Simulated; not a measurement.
Values are calculated unless marked as measured or tabulated.
Cn, 112 electrons, occupied as [Rn] 5f14 6d10 7p2 (a chosen configuration; the ground configuration is not known).

Code: a radial shooting solver on a logarithmic mesh with Libxc functionals. Model: Dirac Kohn-Sham, PBE, spin-unpolarised, spherical densities, point nucleus; open shells fill j = l - 1/2 first.

Energy parts (eV):
total: -1293191.87
kinetic: 1894844.29
electron-nucleus: -3628936.89
Hartree: 460124.14
exchange-correlation: -19223.41

Orbitals (lengths in bohr, moments of r in powers of bohr; <r^-3> diverges for s and p1/2):
| orbital | occ. | eigenvalue (eV) | <r> | <r^4> | <r^-3> | <1/r> |
|---|---|---|---|---|---|---|
| 1s1/2 | 2 | -192965.5 | 0.009718 | 6.072e-08 | - | 192.6 |
| 2s1/2 | 2 | -39216.10 | 0.03995 | 7.292e-06 | - | 51.46 |
| 2p1/2 | 2 | -37962.29 | 0.03114 | 3.861e-06 | - | 51.00 |
| 2p3/2 | 4 | -27054.05 | 0.04462 | 0.00001174 | 74070 | 28.75 |
| 3s1/2 | 2 | -10490.32 | 0.1062 | 0.0002647 | - | 17.86 |
| 3p1/2 | 2 | -9939.715 | 0.09848 | 0.0002161 | - | 17.64 |
| 3p3/2 | 4 | -7301.291 | 0.1225 | 0.0004812 | 20130 | 11.71 |
| 3d3/2 | 4 | -6537.490 | 0.1044 | 0.0002893 | 3648 | 11.61 |
| 3d5/2 | 6 | -6090.156 | 0.1109 | 0.0003536 | 2427 | 10.75 |
| 4s1/2 | 2 | -2990.278 | 0.2281 | 0.004989 | - | 7.541 |
| 4p1/2 | 2 | -2732.802 | 0.2243 | 0.004860 | - | 7.385 |
| 4p3/2 | 4 | -1981.643 | 0.2682 | 0.009662 | 5903 | 5.375 |
| 4d3/2 | 4 | -1610.517 | 0.2596 | 0.009151 | 1046 | 5.207 |
| 4d5/2 | 6 | -1490.170 | 0.2711 | 0.01078 | 670.5 | 4.899 |
| 4f5/2 | 6 | -1003.127 | 0.2504 | 0.008828 | 182.4 | 4.685 |
| 4f7/2 | 8 | -967.7514 | 0.2558 | 0.009524 | 165.1 | 4.571 |
| 5s1/2 | 2 | -772.5392 | 0.4519 | 0.07260 | - | 3.463 |
| 5p1/2 | 2 | -660.1575 | 0.4606 | 0.08020 | - | 3.332 |
| 5p3/2 | 4 | -445.5846 | 0.5468 | 0.1585 | 1678 | 2.556 |
| 5d3/2 | 4 | -290.2983 | 0.5785 | 0.2105 | 268.5 | 2.352 |
| 5d5/2 | 6 | -260.1768 | 0.6041 | 0.2503 | 168.3 | 2.225 |
| 5f5/2 | 6 | -77.4917 | 0.7034 | 0.5549 | 33.68 | 1.850 |
| 5f7/2 | 8 | -71.1856 | 0.7204 | 0.6145 | 29.92 | 1.801 |
| 6s1/2 | 2 | -138.7631 | 0.9260 | 1.281 | - | 1.530 |
| 6p1/2 | 2 | -99.0959 | 0.9928 | 1.747 | - | 1.406 |
| 6p3/2 | 4 | -54.9293 | 1.231 | 4.231 | 319.7 | 1.069 |
| 6d3/2 | 4 | -12.4113 | 1.642 | 17.15 | 30.77 | 0.7936 |
| 6d5/2 | 6 | -9.1454 | 1.786 | 25.43 | 17.46 | 0.7278 |
| 7s1/2 | 0 | -11.2723 | 2.386 | 65.30 | - | 0.5409 |
| 7p1/2 | 2 | -4.0391 | 3.131 | 233.3 | - | 0.4102 |
| 7p3/2 | 0 | -1.3948 | 4.709 | 1307 | 14.08 | 0.2686 |

The highest occupied level is 7p1/2 at -4.039 eV. The configuration is held as typed, so some empty levels lie below it. The density falls to 0.001 e/bohr^3 at r = 4.64 bohr.

Cost: the calculation behind this took 0.2 s on one thread (processor not recorded).
